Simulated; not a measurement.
The numbers below are computed, except where a source is named.
All-electron atom: Cm I in [Rn] 5f7 6d1 7s2. Code: a radial shooting solver on a logarithmic mesh with Libxc functionals. Model: scalar-relativistic Kohn-Sham, PBE, spin-polarised, spherical densities, point nucleus; open shells are filled with parallel spins first (spin-orbit coupling, left out, can overturn this in heavy ions).

Local quantities along the radius. ELF = 1/(1 + alpha^2) is the electron localisation function; alpha = (tau - tau_W)/tau_unif compares the Pauli kinetic energy density with that of the uniform gas (summed over spins); r v_xc is r times the local exchange-correlation potential of spin up (hartree bohr); -r V(r) is the screened charge that the Kohn-Sham potential of spin up presents (atomic units); 4 pi r^2 rho is in e/bohr. tau is taken from the large components.

r (bohr)     ELF    alpha   r v_xc  -r V(r)  4 pi r^2 rho
0.0005249  1.000  0.01517  -0.1416    95.71         12.33
0.0007229  1.000  0.01715  -0.1565    95.56         18.71
0.001004   1.000  0.02003  -0.1776    95.35         28.25
0.001382   0.999  0.02423  -0.2060    95.08         41.35
0.001903   0.999  0.03083  -0.2430    94.70         58.84
0.002621   0.998  0.04194  -0.2883    94.19         80.55
0.003638   0.996  0.06297  -0.3417    93.49         105.2
0.005011   0.989   0.1049  -0.3967    92.57         126.9
0.0069     0.961   0.2004  -0.4481    91.35         139.6
0.009502   0.840   0.4365  -0.4883    89.77         138.2
0.01319    0.514   0.9721  -0.5153    87.65         126.5
0.01817    0.335    1.411  -0.5463    84.99         124.6
0.02502    0.502   0.9954  -0.6655    81.69         150.2
0.03445    0.729   0.6091  -0.8208    77.59         185.9
0.04782    0.662   0.7147  -0.8965    72.43         182.3
0.06586    0.366    1.317  -0.8953    66.42         152.7
0.0907     0.522   0.9563   -1.073    59.56         170.1
0.1249     0.697   0.6590   -1.246    51.91         179.6
0.1734     0.351    1.361   -1.158    43.43         123.6
0.2388     0.544   0.9161   -1.376    35.08         129.2
0.3288     0.694   0.6647   -1.508    27.09         118.3
0.4528     0.323    1.448   -1.240    20.08         57.58
0.6286     0.581   0.8487   -1.395    14.19         44.73
0.8657     0.551   0.9027   -1.425    9.423         30.91
1.192      0.446    1.114   -1.334    5.929         16.86
1.642      0.552   0.9006   -1.243    3.619         9.282
2.279      0.321    1.453  -0.9981    2.124         3.509
3.139      0.225    1.853  -0.8302    1.316         1.371
4.322      0.511   0.9787  -0.7603   0.9121        0.6410
5.952      0.434    1.142  -0.5507   0.5784        0.1840
8.263      0.050    4.342  -0.3859   0.3881       0.02238
11.38      0.001    42.32  -0.1738   0.1739      0.001006

On this mesh the ELF has minima near r = 0.018, 0.066, 0.20, 0.45, 1.2, 2.7 bohr, which separate the shells, and maxima near 0.040 (0.74), 0.12 (0.70), 0.28 (0.70), 0.74 (0.64), 1.6 (0.55), 5.1 (0.55).

Timing: the run behind this took 0.52 s on one thread of Arm Neoverse N1. The host was shared, so the time is rough.
